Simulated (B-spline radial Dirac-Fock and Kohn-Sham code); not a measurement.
# Two-hole binding energies of Fl

System: the Fl atom in the configuration [Rn] 5f14 6d10 7s2 7p2 (predicted ground configuration).

Input file task.json (cfg lists n, l and occupation; rrms is the nuclear radius in fm):

```json
{"items": [{
  "Z": 114,
  "q": 0,
  "cfg": [[1, 0, 2], [2, 0, 2], [2, 1, 6], [3, 0, 2], [3, 1, 6], [3, 2, 10], [4, 0, 2], [4, 1, 6], [4, 2, 10], [4, 3, 14], [5, 0, 2], [5, 1, 6], [5, 2, 10], [5, 3, 14], [6, 0, 2], [6, 1, 6], [6, 2, 10], [7, 0, 2], [7, 1, 2]],
  "A": 290,
  "rrms": 6.1036,
  "do": ["binding", "quiet", "double"]
}]}
```

Command: `python xray_run.py task.json out`

These are calculated numbers from a radial B-spline solver; the model is multi-electron Dirac-Fock with separately optimised hole states, Breit and Lamb-shift corrections added in first order. U is the two-hole binding energy less the two single-hole energies, the effective repulsion of the holes after relaxation. Each two-hole energy is an average over J within one jj subconfiguration.

| holes | E(a) (eV) | E(b) (eV) | E(ab) (eV) | U (eV) |
| --- | --- | --- | --- | --- |
| 1s⁻² | 200267.4 | 200267.4 | ? | ? |
| 1s⁻¹ 3d3/2⁻¹ | 200267.4 | 6982.3 | 207445.8 | 196.1 |
| 2s⁻² | 41311.9 | 41311.9 | 83127.0 | 503.3 |
| 2p1/2⁻² | 40223.0 | 40223.0 | 81163.3 | 717.3 |
| 2s⁻¹ 2p3/2⁻¹ | 41311.9 | 28374.0 | 70074.4 | 388.5 |
| 2s⁻¹ 3d3/2⁻¹ | 41311.9 | 6982.3 | 48485.9 | 191.6 |
| 2p1/2⁻¹ 3d3/2⁻¹ | 40223.0 | 6982.3 | 47397.8 | 192.4 |
| 2p3/2⁻¹ 3s⁻¹ | 28374.0 | 11216.0 | 39777.7 | 187.7 |
| 2p3/2⁻¹ 3p1/2⁻¹ | 28374.0 | 10688.2 | 39271.5 | 209.3 |
| 2p3/2⁻¹ 3d3/2⁻¹ | 28374.0 | 6982.3 | 35546.8 | 190.5 |
| 3p3/2⁻² | 7795.8 | 7795.8 | 15705.1 | 113.6 |
| 4d3/2⁻¹ 4d5/2⁻¹ | 1786.6 | 1654.2 | 3489.1 | 48.3 |
| 5p1/2⁻¹ 5p3/2⁻¹ | 766.0 | 527.3 | 1318.4 | 25.2 |
| 5d3/2⁻² | 353.8 | 353.8 | 730.5 | 23.0 |

Q: Give the missing two-hole energy and U.

A: E(ab) = 403783.6 eV and U = 3248.9 eV.
